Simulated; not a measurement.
Values are calculated unless marked as measured or tabulated.
Cf VIII, 91 electrons, occupied as [Rn] 5f5 (the NIST ground configuration). Level of theory: Dirac Kohn-Sham, LB94 model potential, spin-unpolarised, spherical densities, finite nucleus; open shells fill j = l - 1/2 first; Fermi nuclear charge, rms radius 5.84 fm (estimated from 0.836 A^(1/3) + 0.57 fm) (a radial shooting solver on a logarithmic mesh with Libxc functionals).

Unscreened Slater integrals over Kohn-Sham orbitals (eV). Large and small components are both included. Empty in this configuration: 5f7/2.

| integral | value |
|---|---|
| F0(5f5/2,5f5/2) | 25.153 |
| F2(5f5/2,5f5/2) | 12.849 |
| F4(5f5/2,5f5/2) | 8.5296 |
| F0(5f5/2,6p3/2) | 18.953 |
| F2(5f5/2,6p3/2) | 8.0532 |
| G2(5f5/2,6p3/2) | 4.2405 |
| G4(5f5/2,6p3/2) | 3.3496 |
| F0(5f5/2,6p1/2) | 20.812 |
| G2(5f5/2,6p1/2) | 6.2763 |
| F0(5f5/2,6s1/2) | 21.893 |
| G3(5f5/2,6s1/2) | 6.2853 |
| F0(5f5/2,5f7/2) | 24.928 |
| F2(5f5/2,5f7/2) | 12.734 |
| F4(5f5/2,5f7/2) | 8.4519 |
| G2(5f5/2,5f7/2) | 12.713 |
| G4(5f5/2,5f7/2) | 8.4401 |
| G6(5f5/2,5f7/2) | 6.2498 |
| F0(6p3/2,6p3/2) | 16.462 |
| F2(6p3/2,6p3/2) | 9.0961 |
| F0(6p3/2,6p1/2) | 17.410 |
| G2(6p3/2,6p1/2) | 8.8705 |
| F0(6p3/2,6s1/2) | 17.903 |
| G1(6p3/2,6s1/2) | 10.597 |
| F0(6p3/2,5f7/2) | 18.873 |
| F2(6p3/2,5f7/2) | 8.1325 |
| G2(6p3/2,5f7/2) | 4.4201 |
| G4(6p3/2,5f7/2) | 3.4678 |
| F0(6p1/2,6p1/2) | 18.660 |
| F0(6p1/2,6s1/2) | 19.327 |
| G1(6p1/2,6s1/2) | 13.409 |
| F0(6p1/2,5f7/2) | 20.703 |
| G4(6p1/2,5f7/2) | 4.8639 |
| F0(6s1/2,6s1/2) | 20.099 |
| F0(6s1/2,5f7/2) | 21.763 |
| G3(6s1/2,5f7/2) | 6.4332 |
| F0(5f7/2,5f7/2) | 24.710 |
| F2(5f7/2,5f7/2) | 12.630 |
| F4(5f7/2,5f7/2) | 8.3831 |
| F6(5f7/2,5f7/2) | 6.2069 |

Cost: the run behind this needed 0.25 s of wall time on one thread (processor not recorded).
